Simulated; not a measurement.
`BN(C)[SiH2][SiH3]` + H₂ → `BN(C)[SiH3]` + SiH₄  (hydrogenolysis of the Si–Si bond)

Calculated with an electronic-structure code (gas phase, PBE0-D4/def2-TZVP geometries, no zero-point term in ΔE). CBS: MP2 limit from def2 TZ/QZ plus the TZ coupled-cluster correction, frozen cores. This one scheme is used for every species. DFT in def2-TZVPP. HSE06 is defined as in plane-wave codes. Each species was taken in one conformer, which may not be the lowest.

Problem. Is it downhill or uphill in electronic energy at CCSD(T)/CBS, and by how much? (Estimate.)

Solution. The program gave: Downhill: ΔE = -19.2 kJ/mol.

Problem. What do these levels give: LDA (SPW92), r2SCAN-D4, r2SCAN0-D4, HSE06-D4, BHLYP-D4, ωB97M-V, PBE-QIDH, BLYP, r2SCANh, HF/def2-TZVPP, SCS-MP2/def2-TZVPP, CCSD/CBS(def2)? (An estimate is asked.)

Solution. The calculation gave: LDA (SPW92) -6.2, r2SCAN-D4 -13.3, r2SCAN0-D4 -17.2, HSE06-D4 -10.7, BHLYP-D4 -27.3, ωB97M-V -23.8, PBE-QIDH -20.5, BLYP -30.7, r2SCANh -17.4, HF/def2-TZVPP -55.8, SCS-MP2/def2-TZVPP -30.5, CCSD/CBS(def2) -25.0 kJ/mol.

Largest T1 diagnostic among the species: 0.013.

From BLYP to BHLYP (50 % exact exchange), in def2-TZVPP and without D4, ΔE moves by −8.8 kJ/mol. At CCSD(T), def2-SVP lies −14.5 kJ/mol from the extrapolated value and def2-TZVPP −3.4 kJ/mol.

Wall-clock times of runs on species here (2 to 15 atoms): PBE0-D4/def2-TZVPP single point (4 runs), 0.05 to 4.9 s each; CCSD(T)/def2-TZVPP single point (4 runs), 0.1 s to 18 min each. They ran on 2 to 4 threads of Arm Neoverse V1 (where recorded). Some hosts were shared with other jobs. The program was a development build.
